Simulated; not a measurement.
Coherent X-ray form factor from a spherical all-electron density. Method: scalar-relativistic Kohn-Sham, PBEsol, spin-polarised, spherical densities, finite nucleus; Fermi nuclear charge, rms radius of each element as measured or else 0.836 A^(1/3) + 0.57 fm; computed with a radial shooting solver on a logarithmic mesh with Libxc functionals.

sin(theta)/lambda (1/angstrom)  f0 (electrons)
0.05                                    83.656
0.1                                     80.231
0.15                                    75.911
0.2                                     71.549
0.25                                    67.472
0.3                                     63.712
0.4                                     56.951
0.5                                     51.044
0.6                                     45.958
0.8                                     37.925
1                                       31.813
1.25                                    25.771
1.5                                     21.201
2                                       15.840

The species is in the configuration that NIST lists as its ground one. Which atom or ion scatters so?

Answer. Neutral astatine, [Hg] 6p5. Extrapolating in s^2 from the first two rows gives f0(0) = 84.8, near the electron count 85; among species with that count, the fall with angle is slower the higher Z, and the table is that of Z = 85; from so few rows the species is fixed only to a neighbour or two.

Cost: the calculation behind this took 0.37 s of wall time on one thread (processor not recorded).
